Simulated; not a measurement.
The numbers below are computed, except where a source is named.
All-electron atom: Os XX in [Kr] 4d10 4f11 (the NIST ground configuration). Code: a radial shooting solver on a logarithmic mesh with Libxc functionals. Model: Dirac Kohn-Sham, revPBE, spin-unpolarised, spherical densities, finite nucleus; open shells are shared between the two j in proportion to 2j + 1; Fermi nuclear charge, rms radius 5.4126 fm.

Unscreened Slater integrals over Kohn-Sham orbitals (eV). Large and small components are both included.

\begin{tabular}{lr}
integral & value \\ \hline
F0(4f7/2,4f7/2) & 50.392 \\
F2(4f7/2,4f7/2) & 25.686 \\
F4(4f7/2,4f7/2) & 16.509 \\
F6(4f7/2,4f7/2) & 11.997 \\
F0(4f7/2,4f5/2) & 50.632 \\
F2(4f7/2,4f5/2) & 25.786 \\
F4(4f7/2,4f5/2) & 16.569 \\
G2(4f7/2,4f5/2) & 25.659 \\
G4(4f7/2,4f5/2) & 16.491 \\
G6(4f7/2,4f5/2) & 11.983 \\
F0(4f7/2,4d5/2) & 50.593 \\
F2(4f7/2,4d5/2) & 25.256 \\
F4(4f7/2,4d5/2) & 16.386 \\
G1(4f7/2,4d5/2) & 28.517 \\
G3(4f7/2,4d5/2) & 18.668 \\
G5(4f7/2,4d5/2) & 13.420 \\
F0(4f7/2,4d3/2) & 51.115 \\
F2(4f7/2,4d3/2) & 25.546 \\
G3(4f7/2,4d3/2) & 18.924 \\
G5(4f7/2,4d3/2) & 13.585 \\
F0(4f5/2,4f5/2) & 50.876 \\
F2(4f5/2,4f5/2) & 25.890 \\
F4(4f5/2,4f5/2) & 16.632 \\
F0(4f5/2,4d5/2) & 50.828 \\
F2(4f5/2,4d5/2) & 25.315 \\
F4(4f5/2,4d5/2) & 16.408 \\
G1(4f5/2,4d5/2) & 28.437 \\
G3(4f5/2,4d5/2) & 18.624 \\
G5(4f5/2,4d5/2) & 13.391 \\
F0(4f5/2,4d3/2) & 51.359 \\
F2(4f5/2,4d3/2) & 25.616 \\
G1(4f5/2,4d3/2) & 29.100 \\
G3(4f5/2,4d3/2) & 18.994 \\
F0(4d5/2,4d5/2) & 51.362 \\
F2(4d5/2,4d5/2) & 26.238 \\
F4(4d5/2,4d5/2) & 17.675 \\
F0(4d5/2,4d3/2) & 51.884 \\
F2(4d5/2,4d3/2) & 26.459 \\
G2(4d5/2,4d3/2) & 26.358 \\
G4(4d5/2,4d3/2) & 17.759 \\
F0(4d3/2,4d3/2) & 52.428 \\
F2(4d3/2,4d3/2) & 26.715 \\
\end{tabular}

Cost: the run behind this took 0.13 s (wall time) on one thread (processor not recorded).
